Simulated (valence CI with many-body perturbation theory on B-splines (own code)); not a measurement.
Valence orbitals of Bk XCII

Calculated by valence CI with perturbative core correlation (CI+MBPT): four valence electrons over a frozen Dirac-Fock core [He], radial functions for each j: 11 s, 11 p, 9 d, 7 f, 5 g, 2 h, 1 i, with the one-electron correlation potential Σ1 (screened to all orders), the two-electron term Σ2, the three-electron term Σ3, Breit, model QED; selected single and double excitations, second order for the rest (own B-spline code, finite nucleus).

No measured spectrum was set against this ion. As an estimate, large intervals hold to a few tenths of a per cent, small ones and those within an open d or f shell to about a per cent. Among the levels kept, up to 280 cm⁻¹ of a level comes from second order outside the variational space, and about a tenth of that is noise between levels of different J, which matters for small intervals.

These are the spectroscopic orbitals of the CI (the correlating ones are not listed), shaped by the core and the other valence electrons. h is the expectation value of the core's Dirac-Fock operator, without the valence repulsion; Σ1 is computed up to l = 3 at one energy for each symmetry, that of its lowest orbital but kept below the first core excitation, so for empty shells it is not the orbital's own correlation shift; Breit and QED include the response of the core.

```csv
Orbital,h (hartree),Σ1 (cm⁻¹),Breit (cm⁻¹),QED (cm⁻¹),⟨r⟩ (bohr)
2s1/2,-1380.1,-1984,334896,466296,0.05061
3s1/2,-586.81,-530,90103,132345,0.1218
4s1/2,-319.79,-210,34679,53317,0.2259
5s1/2,-200.26,-104,17052,26458,0.3625
2p1/2,-1368.6,-7001,687921,71026,0.04045
3p1/2,-583.72,-1695,174645,15246,0.1122
4p1/2,-318.56,-658,65515,5854,0.2168
5p1/2,-199.65,-322,31980,2855,0.3539
2p3/2,-1166.5,-2516,161296,82459,0.05063
3p3/2,-523.45,-629,47481,21998,0.1270
4p3/2,-293.51,-250,27452,8920,0.2366
5p3/2,-187.01,-124,13875,4473,0.3786
3d3/2,-522.55,-269,5579,807,0.1063
4d3/2,-293.12,-121,3115,794,0.2162
5d3/2,-186.81,-63.5,1429,496,0.3587
3d5/2,-507.96,-194,1662,6545,0.1109
4d5/2,-286.9,-86.2,940,3150,0.2219
5d5/2,-183.62,-45.0,441,1692,0.3655
4f5/2,-286.82,-18.7,31.2,-689,0.1900
5f5/2,-183.59,-10.9,26.1,-322,0.3339
4f7/2,-283.9,-16.4,9.6,695,0.1931
5f7/2,-182.08,-9.4,8.1,387,0.3374
5g7/2,-182.07,,0.1,-235,0.2941
5g9/2,-181.19,,0.0,188,0.2964
```

Among the shells of the start configuration 2s2 2p2, Σ1 is largest in size for 2p1/2, where it is 0.0023 % of h.

Lowest root of each symmetry, sizes in configuration state functions:

| J | Parity | Roots | Reference | Variational | Second order | Change by selected CI (cm⁻¹) | Change by second order (cm⁻¹) |
| --- | --- | --- | --- | --- | --- | --- | --- |
| 0 | even | 12 | 38 | 19837 | 23758 | -48165 | 0 |
| 1 | even | 18 | 82 | 40000 | 90763 | -35124 | -16 |
| 2 | even | 17 | 91 | 39999 | 136681 | -36430 | -45 |
| 3 | even | 7 | 61 | 39996 | 145984 | -29218 | -40 |
| 4 | even | 2 | 28 | 31133 | 75522 | -25710 | -13 |
| 5 | even | 1 | 8 | 17824 | 32408 | -22412 | -11 |
| 0 | odd | 10 | 34 | 19733 | 14970 | -35907 | -1 |
| 1 | odd | 22 | 88 | 39996 | 98331 | -47563 | -34 |
| 2 | odd | 19 | 99 | 40000 | 130438 | -40333 | -71 |
| 3 | odd | 9 | 76 | 39997 | 127736 | -30717 | -72 |
| 4 | odd | 3 | 44 | 35987 | 90473 | -22596 | -14 |

The run behind this took 3.6 min on one thread of Arm Neoverse V1. The host was shared, so the time is rough.
